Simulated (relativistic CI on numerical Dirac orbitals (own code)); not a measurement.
# What each ingredient does to the levels of Cm25+

Base calculation: Dirac-Coulomb-Breit CI, separate exchange-only KLI orbitals for each configuration, QED by a radiative potential, unscaled Slater integrals.

Configuration list (outside the closed core [Kr] 4d10 4f14): 5s²5p⁶5d³, 5s²5p⁶5d²5f, 5s²5p⁵5d⁴, 5s²5p⁶5d²6s, 5s²5p⁶5d²5g, 5s5p⁶5d⁴, 5s²5p⁵5d³5f, 5s²5p⁶5d²6p, 5s²5p⁶5d5f6s, 5s²5p⁵5d³5g, 5s5p⁶5d³5f, 5s²5p⁶5d6s6p, 5s²5p⁶5d²6d, 5s²5p⁵5d³6s, 5s²5p⁶5d5f5g, 5s5p⁶5d³5g, 5s²5p⁶5d²7s, 5s²5p⁶5d²6f, 5s²5p⁶5d5g6p, 5s²5p⁶5d²7p, 5s²5p⁶5d²6g, 5s²5p⁶5d²7d, 5s²5p⁵5d³6d, 5s²5p⁶5d5f², 5s²5p⁶5f³, 5s²5p⁶5f²6s, 5s²5p⁶5f²5g, 5s²5p⁵5d5f³, 5s²5p⁶5d6s², 5s²5p⁶5f6s², 5s²5p⁶5g6s², 5s²5p⁵5d5f6s², 5s²5p⁶5d6p², 5s²5p⁶5f6p², 5s²5p⁶6s6p², 5s²5p⁶5g6p², 5s²5p⁵5d5f6p². Double excitations out of closed p, d and f shells are left out; levels of such configurations are missing from the list, as are those of other unlisted configurations, and high levels can miss mixing partners. These lack a partner that the ground configuration has and come out too high: 5s²5p⁶5d²6p, 5s²5p⁵5d³5g, 5s5p⁶5d³5f, 5s²5p⁶5d²6d, 5s²5p⁵5d³6s.

Variants: (1) QED terms removed; (2) Breit term removed. Shifts of the energy above 5s²5p⁶5d³ ⁴F3/2, in cm⁻¹, for the lowest level and the first level of each name with at least 55 % of one term (blank where a level changes its place among those of its configuration and J or its character, or is not in the variant):

```json
{"Level": "5s²5p⁶5d³ ⁴F3/2", "Base": "0", "Δ(1)": "0", "Δ(2)": "0"}
{"Level": "5s²5p⁶5d³ ⁴F5/2", "Base": "96836", "Δ(1)": "-246", "Δ(2)": "+1952"}
{"Level": "5s²5p⁶5d³ ⁴P1/2", "Base": "119832", "Δ(1)": "-241", "Δ(2)": "+1944"}
{"Level": "5s²5p⁶5d³ ⁴F7/2", "Base": "213268", "Δ(1)": "-488", "Δ(2)": "+3917"}
{"Level": "5s²5p⁶5d³ ²P1/2", "Base": "237878", "Δ(1)": "-491", "Δ(2)": "+3902"}
{"Level": "5s²5p⁶5d³ ²H11/2", "Base": "242001", "Δ(1)": "-493", "Δ(2)": "+4229"}
{"Level": "5s²5p⁶5d³ ²F7/2", "Base": "259483", "Δ(1)": "-485", "Δ(2)": "+4045"}
{"Level": "5s²5p⁶5d³ ²D3/2", "Base": "300379", "Δ(1)": "-507", "Δ(2)": "+4000"}
```

At this charge energies of transitions that change n are usually good to better than 1 %, and those within a shell (Δn = 0) to a few per cent. Terms inside the open d or f shell come out 10 to 20 % too wide with unscaled integrals.

Ionisation energy from the two ground configurations alone: base 688.846 eV; Breit term removed 689.354 eV. The NIST ASD value (theoretical) is 689 eV.

LS names give the leading component of a level, which can be under half, so a name can repeat, a term be missing and a line seem to break the LS rules.

Time and hardware: 3 timed runs behind this took 17 to 19 s of wall time each, on one thread of AMD EPYC 7R43 (Zen 3). The hosts were shared with other jobs.
